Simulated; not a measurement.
Coupled-cluster diagnostics for Ti(NMe2)4 (C₈H₂₄N₄Ti).

Geometry of the singlet (r2SCAN-D4/def2-SVP):

Cartesian coordinates in Å:
```
Ti 0.000 0.000 0.000
N 0.186 1.244 1.438
C -0.786 1.178 2.506
C 1.228 2.212 1.673
H -0.319 0.931 3.485
H -1.543 0.400 2.296
H -1.326 2.140 2.640
H 1.955 2.206 0.846
H 0.824 3.243 1.766
H 1.786 2.001 2.612
N -1.437 0.553 -1.132
C -1.514 -0.042 -2.448
C -2.435 1.566 -0.903
H -2.482 -0.563 -2.613
H -0.710 -0.787 -2.586
H -1.412 0.714 -3.257
H -2.318 2.005 0.100
H -2.363 2.394 -1.643
H -3.466 1.159 -0.980
N -0.376 -1.740 0.695
C 0.399 -2.186 1.830
C -1.405 -2.671 0.304
H -0.235 -2.373 2.725
H 1.150 -1.425 2.111
H 0.946 -3.129 1.618
H -1.982 -2.275 -0.547
H -0.983 -3.654 0.003
H -2.120 -2.871 1.132
N 1.627 -0.057 -1.001
C 2.612 -1.107 -1.073
C 1.902 1.049 -1.889
H 2.698 -1.525 -2.101
H 2.345 -1.935 -0.399
H 3.624 -0.747 -0.789
H 1.103 1.810 -1.821
H 2.862 1.552 -1.645
H 1.966 0.729 -2.952
```

Correlated methods freeze 17 core orbitals; core or outer-core shells of Ti are correlated, in sets that lack core-valence functions.

Task: Estimate the CCSD(T) correlation energy, the shares of MP2 and (T), T1 and the reference's ⟨S²⟩ for: charge 0, singlet, own geometry in def2-SVP; and the rough time on 2 threads of AMD EPYC 7R13 on a shared host and a share (18 GiB) of an NVIDIA H100 80GB HBM3.

Result: 
| state | basis | correlation (eV) | MP2 share (%) | (T) share (%) | T1 | ⟨S²⟩ (pure) | wall time |
| --- | --- | --- | --- | --- | --- | --- | --- |
| charge 0, singlet, own geometry | def2-SVP | -65.498 | 90.7 | 3.9 | 0.019 | 0.00 (0.00) | 44 s |
Customary marks for T1 are 0.02 (closed shells), 0.045 (open shells) and about 0.05 (3d metals). T1 stays under 0.02 throughout.
